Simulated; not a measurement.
Values are calculated unless marked as measured or tabulated.
The rhodium ion Rh+, 44 electrons, occupied as [Ar] 3d10 4s1 4p6 4d8 5p1 (not the ground configuration).

Level of theory: scalar-relativistic Kohn-Sham, SCAN, spin-polarised, spherical densities, finite nucleus; open shells are filled with parallel spins first (spin-orbit coupling, left out, can overturn this in heavy ions); meta-GGA in the generalised Kohn-Sham scheme; Fermi nuclear charge, rms radius 4.4945 fm (a radial shooting solver on a logarithmic mesh with Libxc functionals).

Energy parts (hartree):
total: -4781.58781
kinetic: 4952.01324
electron-nucleus: -11516.89774
Hartree: 1922.03875
exchange-correlation: -138.74206

Orbitals (lengths in bohr, moments of r in powers of bohr; <r^-3> diverges for s and p1/2):
| orbital | occ. | eigenvalue (hartree) | <r> | <r^-3> | <r^4> |
|---|---|---|---|---|---|
| 1s up | 1 | -849.0477 | 0.03263 | - | 5.376e-06 |
| 1s down | 1 | -849.0335 | 0.03263 | - | 5.376e-06 |
| 2s up | 1 | -124.1671 | 0.1418 | - | 0.0009687 |
| 2s down | 1 | -124.1437 | 0.1418 | - | 0.0009684 |
| 2p up | 3 | -111.2221 | 0.1237 | 3246 | 0.0006959 |
| 2p down | 3 | -111.1990 | 0.1237 | 3246 | 0.0006956 |
| 3s up | 1 | -22.92504 | 0.3895 | - | 0.04643 |
| 3s down | 1 | -22.90887 | 0.3896 | - | 0.04629 |
| 3p up | 3 | -18.62914 | 0.3898 | 567.2 | 0.05043 |
| 3p down | 3 | -18.60850 | 0.3897 | 566.6 | 0.05019 |
| 3d up | 5 | -11.79508 | 0.3702 | 76.51 | 0.05097 |
| 3d down | 5 | -11.76525 | 0.3700 | 76.50 | 0.05052 |
| 4s up | 1 | -3.74375 | 0.9749 | - | 1.728 |
| 4p up | 3 | -2.51478 | 1.066 | 90.02 | 2.643 |
| 4p down | 3 | -2.36210 | 1.073 | 88.98 | 2.743 |
| 4d up | 5 | -0.75598 | 1.414 | 7.515 | 11.14 |
| 4d down | 3 | -0.64533 | 1.452 | 7.097 | 12.56 |
| 5p up | 1 | -0.30532 | 3.516 | 6.510 | 309.0 |

The highest occupied level is 5p up at -8.308 eV. The electron density at the nucleus is 1.235e+05 e/bohr^3 (large components only). Summed over all electrons, <r^2> = 45.77 bohr^2, which gives a Langevin (diamagnetic) susceptibility term of -36.3 x 10^-6 cm^3/mol. The density falls to 0.001 e/bohr^3 at r = 4.33 bohr. Spin moment in Bohr magnetons: 4. The spin density at the nucleus is 202.8 e/bohr^3 (1s 0.9, 2s -0.2, 3s 1.9, 4s 200.2).

Empty levels of this run are not shown, since the potential may be unsettled where no density lies.

The calculation behind this took 0.25 s of wall time on one thread (processor not recorded).
